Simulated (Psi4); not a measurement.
HGaI2 (SMILES [I][GaH][I]), singlet, at a GFN2-xTB geometry (such geometries of metal compounds can be far from the true shape) (core potentials on I).

Input for Psi4:
```
memory 2 GB

molecule mol {
0 1
  Ga   -0.709301   -0.413404   -0.452526
  H    -1.875658   -1.093195   -1.196649
  I    -0.335917    2.040289   -0.720995
  I     0.786181   -1.777860    1.008259
}

set basis def2-sv(p)
set reference rks

energy('pbe0')
print_variables()
```

**Question.** Estimate the nuclear repulsion energy that Psi4 1.11 with PBE0/def2-SV(P) returns for this input.

**Answer.** 422.9341 Eh

**Question.** Estimate the total energy that PBE0/def2-SV(P) returns for this input.

**Answer.** -2520.4825 Eh

**Question.** Predict the dipole moment from PBE0/def2-SV(P).

**Answer.** 0.97 D

**Question.** What is the computed number of basis functions (PBE0/def2-SV(P))?

**Answer.** 86
